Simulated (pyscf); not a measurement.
Single points on ωB97X-D3(BJ)/def2-SVP structures (PySCF, gas phase). Correlated levels are frozen-core, on RHF or UHF. ΔMP2 is the change of the MP2 total energy from the triple- to the quadruple-zeta basis.

Problem. Estimate the classical barrier height and the reaction energy of [HO–Ga–OH]• (SMILES [OH][Ga][OH]) → •O–GaH–OH (SMILES [O][GaH][OH]) at CCSD(T)/def2-TZVPP + ΔMP2(QZVPP). The step runs on the doublet surface, breaks H–O and forms Ga–H; take as zero a reactant minimum confirmed by frequencies, which need not be the lowest conformer.

Solution. ΔE‡ = 61.4 kcal/mol, ΔE = +38.1 kcal/mol. Zero-point energy shifts the barrier by -4.1 kcal/mol. It is a hydrogen shift, with an imaginary mode of 1428i cm⁻¹. On the reactant side the descent ends slightly below the minimum taken as zero at ωB97X-D3(BJ)/def2-TZVP, so that minimum is not the lowest conformer. On the product side the descent ends in a point that may be a rotor saddle (no frequency run), 1.1 kcal/mol over the lowest minimum found and 24.7 kcal/mol under the saddle at ωB97X-D3(BJ)/def2-TZVP. This is the saddle that the search found; another between the same sides may lie lower. The CCSD(T) − MP2 part came from the unnamed code, without density fitting, on the same reference. The frozen core leaves the outer d or s,p core shells of the metals and heavy elements correlated in the MP2 and CC values, and def2-TZVPP describes them poorly, which can shift differences by a few kcal/mol. Elements up to Kr have no core potential and no relativistic terms here.
